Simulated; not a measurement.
All-electron atom: Mn I in [Ar] 3d5 4s2.

Method: scalar-relativistic Kohn-Sham, exchange-only PBE, spin-unpolarised, spherical densities, finite nucleus; Fermi nuclear charge, rms radius 3.7057 fm; computed with a radial shooting solver on a logarithmic mesh with Libxc functionals.

Energy parts (eV):
| part | energy |
|---|---|
| total | -31489.794 |
| kinetic | 31863.106 |
| electron-nucleus | -75218.300 |
| Hartree | 13248.380 |
| exchange | -1382.981 |

Orbitals (lengths in bohr, moments of r in powers of bohr; <r^-3> diverges for s and p1/2; r(max) is where P^2 peaks):
\begin{tabular}{lrrrrrr}
orbital & occ. & eigenvalue (eV) & <r^-3> & <r> & r(max) & <r^2> \\ \hline
1s & 2 & -6429.601 & - & 0.06090 & 0.03987 & 0.004988 \\
2s & 2 & -743.0467 & - & 0.2795 & 0.2325 & 0.09226 \\
2p & 6 & -629.3955 & 418.5 & 0.2471 & 0.1883 & 0.07511 \\
3s & 2 & -84.8395 & - & 0.8516 & 0.7356 & 0.8376 \\
3p & 6 & -53.6019 & 51.41 & 0.9046 & 0.7513 & 0.9661 \\
3d & 5 & -5.8802 & 4.003 & 1.233 & 0.7607 & 2.072 \\
4s & 2 & -4.4537 & - & 3.167 & 2.513 & 11.77 \\
\end{tabular}

The highest occupied level is 4s at -4.454 eV. The density falls to 0.001 e/bohr^3 at r = 4.58 bohr. The electron density at the nucleus is 1.327e+04 e/bohr^3 (large components only). Summed over all electrons, <r^2> = 42.02 bohr^2, which gives a Langevin (diamagnetic) susceptibility term of -33.3 x 10^-6 cm^3/mol. For comparison, the ionisation energy in NIST's Atomic Spectra Database is 7.434 eV (measured). In exact Kohn-Sham theory the highest level is minus the ionisation energy, but local and semilocal functionals leave it too shallow, through self-interaction and a potential that decays too fast; potentials with the right tail come closer.

Beside tabulated values, note that spin-unpolarised runs miss the spin-polarisation part of the exchange energy of open shells.

Cost: the run behind this took 0.11 s of wall time on one thread (processor not recorded).
